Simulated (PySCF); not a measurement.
Diatomics of K with the sixth-period p block

PBE0 with double-zeta basis sets in PySCF, for the lowest determinant that a PBE0 search found; no spin–orbit coupling. De refers to high-spin ground-configuration atoms. A positive dipole means M(−)K(+).

```json
{"M": "Pb", "basis": "def2-SVP", "state (unpaired electrons)": "quartet (σ ↑, π ↑↑)", "Re (Å)": "3.326", "ωe (cm⁻¹)": "122", "De (eV)": "1.19", "μ (D)": "9.23"}
{"M": "Bi", "basis": "def2-SVP", "state (unpaired electrons)": "triplet (π ↑↑)", "Re (Å)": "3.407", "ωe (cm⁻¹)": "128", "De (eV)": "1.04", "μ (D)": "8.60"}
{"M": "At", "basis": "def2-SVP", "state (unpaired electrons)": "singlet (closed shell)", "Re (Å)": "3.157", "ωe (cm⁻¹)": "168", "De (eV)": "3.13", "μ (D)": "11.01"}
```

The shortest bond is that of KAt (3.157 Å), the longest that of KBi (3.407 Å).

The state changes along the series, so neighbouring rows are not always alike in their bonding.

Spin–orbit coupling is left out, which matters for elements this heavy, above all for dissociation energies. States were picked by a PBE0 search and need not be the measured ground states.
